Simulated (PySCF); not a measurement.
## Sm(Cp)(OCH3)2: one run

Sm(Cp)(OCH3)2 (singlet in the valence; each metal's 4f electrons, 5 of them, lie in its core potential, out of spins and levels). PySCF 2.14.0, RKS PBE0, Sm lcecp-1-SVP with ECP51, C def2-SVP, H def2-SVP, O def2-SVP; non-relativistic Hamiltonian with scalar-relativistic core potentials where named; density fitting; no spin-orbit coupling. Purpose: finer grid at the relaxed geometry.

```python
mol = gto.M(atom='''
Sm     0.00000    -0.01989    -0.40912
C      0.00000     1.20126     2.05498
C     -1.14865     0.36886     2.07527
C     -0.71126    -0.97424     2.07666
C      0.71126    -0.97424     2.07666
C      1.14865     0.36886     2.07527
H      0.00000     2.29268     2.08914
H     -2.18602     0.70532     2.09077
H     -1.35400    -1.85555     2.11560
H      1.35400    -1.85555     2.11560
H      2.18602     0.70532     2.09077
O      1.76047    -0.00836    -1.54749
C      2.93616     0.00407    -2.26885
H      3.00919     0.89382    -2.92487
H      3.82832     0.01266    -1.61173
H      3.02732    -0.88360    -2.92556
O     -1.76047    -0.00836    -1.54749
C     -2.93616     0.00407    -2.26885
H     -3.02732    -0.88360    -2.92556
H     -3.82832     0.01266    -1.61173
H     -3.00919     0.89382    -2.92487''',
    basis={'Sm': 'lcecp-1-SVP', 'C': 'def2-SVP', 'H': 'def2-SVP', 'O': 'def2-SVP'},
    ecp={'Sm': 'lcecp-1-SVP'},
    charge=0, spin=0)
mf = dft.RKS(mol, xc='PBE0')
mf.grids.atom_grid = (75, 302)  # f atoms: unpruned, at least (60, 302)
mf = mf.density_fit()  # fitting sets: Sm AutoAux, C def2-universal-JKFIT, H def2-universal-JKFIT, O def2-universal-JKFIT
mf.conv_tol = 1e-09; mf.max_cycle = 55
mf.kernel(dm0)  # dm0: converged density of the relaxed state
mf.nuc_grad_method().kernel()
```

Run from Python with OMP_NUM_THREADS=4; the lines above give its settings. Where DIIS fails, smearing, a level shift and second-order steps follow.
It took 18 s on 4 threads of Intel(R) Xeon(R) 6975P-C (Granite Rapids), with other jobs on the host, with gradient, populations and further properties, from an already converged density.

**Question.** Where do the frontier levels lie, over both spins?

**Answer.** HOMO -6.55 eV, LUMO -1.34 eV. The 4f levels lie in the core potential and are missing.

**Question.** What are the Mulliken charges and spins?

**Answer.** 
```tsv
atom	charge (e)	spin (e)
Sm1	1.150	0.000
C2	-0.165	0.000
C3	-0.086	0.000
C4	-0.135	0.000
C5	-0.135	0.000
C6	-0.086	0.000
H7	0.048	0.000
H8	0.048	0.000
H9	0.048	0.000
H10	0.048	0.000
H11	0.048	0.000
O12	-0.596	0.000
C13	0.151	0.000
H14	0.019	0.000
H15	0.017	0.000
H16	0.018	0.000
O17	-0.596	0.000
C18	0.151	0.000
H19	0.018	0.000
H20	0.017	0.000
H21	0.019	0.000
```
The spin of the 4f electrons in the core isn't counted.

**Question.** What forces act on the atoms (eV/Å)?

**Answer.** 
```
Sm   0.00 -0.01  0.00
C    0.00  0.00  0.00
C    0.00  0.00  0.00
C    0.00  0.00  0.00
C    0.00  0.00  0.00
C    0.00  0.00  0.00
H    0.00  0.00  0.00
H    0.00  0.00  0.00
H    0.00  0.00  0.00
H    0.00  0.00  0.00
H    0.00  0.00  0.00
O    0.00  0.00  0.00
C    0.00  0.00 -0.01
H    0.00  0.00  0.00
H    0.00  0.00  0.00
H    0.00  0.00  0.00
O    0.00  0.00  0.00
C    0.00  0.00 -0.01
H    0.00  0.00  0.00
H    0.00  0.00  0.00
H    0.00  0.00  0.00
```
Forces carry noise of the integration grid, about 0.01 to 0.03 eV/Å.

An lcecp potential fixes the number of 4f electrons, so in runs with it no electron can move into or out of that shell.
